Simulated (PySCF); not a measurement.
Intended: HCu, triplet (typed; the unrestricted solution is spin-contaminated), at a GFN2-xTB geometry (such geometries of metal compounds can be far from the true shape) (the multiplicity is a formal guess), HF/STO-3G run with PySCF.

PySCF was given this input:
```python
from pyscf import gto, scf

mol = gto.M(
    atom='''
Cu   -0.000000   -0.000000   -0.052231
H     0.000000    0.000000    1.514692
''',
    basis='sto-3g',
    charge=0,
    spin=2,
    verbose=4,
    unit='Bohr',
)

mf = scf.UHF(mol)
mf.kernel()
```

The log (banner, timings and long lists left out):

```
PySCF version 2.14.0

[INPUT] verbose = 4
[INPUT] num. atoms = 2
[INPUT] num. electrons = 30
[INPUT] charge = 0
[INPUT] spin (= nelec alpha-beta = 2S) = 2
[INPUT] symmetry False subgroup None
[INPUT] Mole.unit = Bohr
[INPUT] Symbol           X                Y                Z      unit          X                Y                Z       unit  Magmom
[INPUT]  1 Cu     0.000000000000   0.000000000000  -0.027639454904 AA    0.000000000000   0.000000000000  -0.052231000000 Bohr   0.0
[INPUT]  2 H      0.000000000000   0.000000000000   0.801540487963 AA    0.000000000000   0.000000000000   1.514692000000 Bohr   0.0

nuclear repulsion = 18.5076101378306
number of shells = 9
number of NR pGTOs = 57
number of NR cGTOs = 19
basis = sto-3g
ecp = {}

******** <class 'pyscf.scf.uhf.UHF'> ********
method = UHF
initial guess = minao
damping factor = 0
level_shift factor = 0
DIIS = <class 'pyscf.scf.diis.CDIIS'>
diis_start_cycle = 1
diis_space = 8
diis_damp = 0
SCF conv_tol = 1e-09
SCF conv_tol_grad = None
SCF max_cycles = 50
direct_scf = True
direct_scf_tol = 1e-13
number electrons alpha = 16  beta = 14
Set gradient conv threshold to 3.16228e-05
init E= -1618.953343095

cycle= 1 E= -1620.52409679208  delta_E= -1.57  |g|= 0.435  |ddm|= 2.72
cycle= 2 E= -1620.61633927427  delta_E= -0.0922  |g|= 0.0373  |ddm|= 1.07
cycle= 3 E= -1620.61728098982  delta_E= -0.000942  |g|= 0.0115  |ddm|= 0.0788
cycle= 4 E= -1620.61743084157  delta_E= -0.00015  |g|= 0.00367  |ddm|= 0.0388
cycle= 5 E= -1620.61745067755  delta_E= -1.98e-05  |g|= 0.000311  |ddm|= 0.0201
cycle= 6 E= -1620.61745081653  delta_E= -1.39e-07  |g|= 5.81e-05  |ddm|= 0.00157
cycle= 7 E= -1620.61745082342  delta_E= -6.9e-09  |g|= 1.5e-05  |ddm|= 0.000178
cycle= 8 E= -1620.61745082394  delta_E= -5.2e-10  |g|= 2.04e-06  |ddm|= 4.94e-05
Extra cycle  E= -1620.61745082395  delta_E= -7.05e-12  |g|= 9.86e-07  |ddm|= 4.59e-06
converged SCF energy = -1620.61745082395  <S^2> = 2.0043955  2S+1 = 3.0029289
```

### Question
Find the mistake and give the fix.

### Answer
unit='Bohr' was typed over coordinates in ångström. The run ends without an error, but with the wrong result: -1620.61745 Eh against -1620.95380 Eh for the correct input (211.1 kcal/mol). Signs: nuclear repulsion 18.51 Eh in place of 9.79 Eh; <S^2> 2.00 in place of 3.02. Mend: drop the unit.
```diff
     spin=2,
-    unit='Bohr',
 )
```
